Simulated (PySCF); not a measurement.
A species of formula C7H17N has this rotational fingerprint, computed with PySCF 2.14.0, PBE0-D3(BJ)/def2-SVP geometry optimisation, gas phase:

| Property | Result |
| --- | --- |
| Rotational constants | A = 2282, B = 1715, C = 1490 MHz |
| Dipole components | \|μa\| = 0.23 D, \|μb\| = 0.26 D, \|μc\| = 0.30 D |
| Inertial defect | -177.04 u·Å² |
| κ | -0.43 |

Problem. Which candidate fits, each taken in the one conformer that was computed?
A. `[CH3:1][CH2:2][C:3]([CH3:4])([CH3:5])[N:6]([CH3:7])[CH3:8]` with C1–C2–C3–C4 -177°, C2–C3–N6–C7 -60°
B. `[CH3:1][N:2]([CH3:3])[CH2:4][C:5]([CH3:6])([CH3:7])[CH3:8]` with C1–N2–C4–C5 -114°
C. `[CH3:1][CH:2]([CH3:3])[CH:4]([NH2:5])[CH:6]([CH3:7])[CH3:8]` with C1–C2–C4–N5 65°, C2–C4–N5–H 59° and -60°, C2–C4–C6–C7 -48° (2,4-dimethylpentan-3-amine)
D. `[CH3:1][CH:2]([CH3:3])[CH2:4][CH2:5][N:6]([CH3:7])[CH3:8]` with C1–C2–C4–C5 -59°, C2–C4–C5–N6 -51°, C4–C5–N6–C7 166°

Solution. A. It is CCC(C)(C)N(C)C, an asymmetric top, point group C1. The candidates at the same level (rigid rotor, commonest isotopes):

| SMILES | A (MHz) | B (MHz) | C (MHz) | μa (D) | μb (D) | μc (D) | Δ (u·Å²) | point group | rotor |
| --- | --- | --- | --- | --- | --- | --- | --- | --- | --- |
| CN(C)CC(C)(C)C | 3026 | 1314 | 1176 | 0.35 | 0.00 | 0.37 | -122.00 | Cs | asymmetric top |
| CCC(C)(C)N(C)C | 2282 | 1715 | 1490 | 0.23 | 0.26 | 0.30 | -177.04 | C1 | asymmetric top |
| CC(C)C(N)C(C)C | 2791 | 1369 | 1145 | 1.17 | 0.48 | 0.20 | -108.57 | C1 | asymmetric top |
| CC(C)CCN(C)C | 3387 | 1093 | 985.8 | 0.47 | 0.14 | 0.18 | -98.78 | C1 | near-prolate asymmetric top |

`CC(C)CCN(C)C` has A 48 % too high; `CC(C)C(N)C(C)C` has C 23 % too low; `CN(C)CC(C)(C)C` has A 33 % too high. No structure here is proved a minimum.

Cost: 4 timed runs behind this (PBE0-D3(BJ)/def2-SVP geometry optimisation; inputs of 25 atoms) needed 77 s to 2.7 min of wall time each, on one thread of Arm Neoverse V2 or Intel Xeon Platinum 8488C (where recorded). Some hosts were shared, so the times are rough.
